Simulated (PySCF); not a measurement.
Species: Ru(PH3)2(CO)3, C₃H₆O₃P₂Ru (singlet state).
Geometry (PBE0-D3(BJ)/def2-SVP, Å), atoms numbered from 1 in this order:
```
atom  x, y, z in Å
Ru1   -0.0077   -0.0071    0.0023
P2    -0.0234    0.0168    2.3149
H3     0.6959    1.0289    3.0027
H4     0.4837   -1.1032    3.0239
H5    -1.2579    0.1468    3.0031
P6     0.0083   -0.0314   -2.3108
H7     0.6677   -1.0893   -2.9892
H8     0.6011    1.0518   -3.0103
H9    -1.2222   -0.0779   -3.0169
C10    1.9051    0.0004    0.0154
O11    3.0579    0.0063    0.0227
C12   -0.9518    1.6589   -0.0209
O13   -1.5086    2.6682   -0.0314
C14   -0.9570   -1.6707    0.0152
O15   -1.5239   -2.6744    0.0234
```

The closed-shell ground state was solved at several levels (PySCF, density fitting, gas phase). Atoms past krypton carry effective core potentials; spin–orbit coupling is left out. The dipole stays under 0.02 D at every level.

```tsv
level	basis functions	total energy (Eh)	HOMO (eV)	LUMO (eV)	gap (eV)
PBE0/def2-SVPD	259	-1120.2045	-6.05	-0.86	5.19
PBE0/pcSseg-1 (def2-TZVP on Ru)	220	-1120.6197	-5.98	-0.74	5.24
```

(1) What might wB97X-D/pcSseg-1 (def2-TZVP on Ru) (220 basis functions) give for the same quantities?

(2) Over all these levels, which gives the widest orbital gap and which the narrowest?

Results:

(1) Total energy -1121.1521 Eh, HOMO -7.68 eV, LUMO 1.00 eV, gap 8.68 eV.

(2) wB97X-D/pcSseg-1 (def2-TZVP on Ru) (range-separated hybrid) has the widest, 8.68 eV, and PBE0/def2-SVPD (global hybrid, 25 % exact exchange) the narrowest, 5.19 eV. Functional and basis both differ between the two, so the spread mixes both effects.

The pairwise dispersion term of wB97X-D wasn't added to the energies; at a given geometry it leaves orbitals and properties as they are.

Wall times with 15 atoms in the input: PBE0/pcSseg-1 Ru:def2-TZVP NMR shielding, 66 s; wB97X-D/pcSseg-1 Ru:def2-TZVP NMR shielding, 67 s; TDDFT PBE0/def2-SVPD, 6 min. They ran on one thread of Arm Neoverse V1. This isn't a like-for-like benchmark. The hosts were shared with other jobs, which can slow a run.
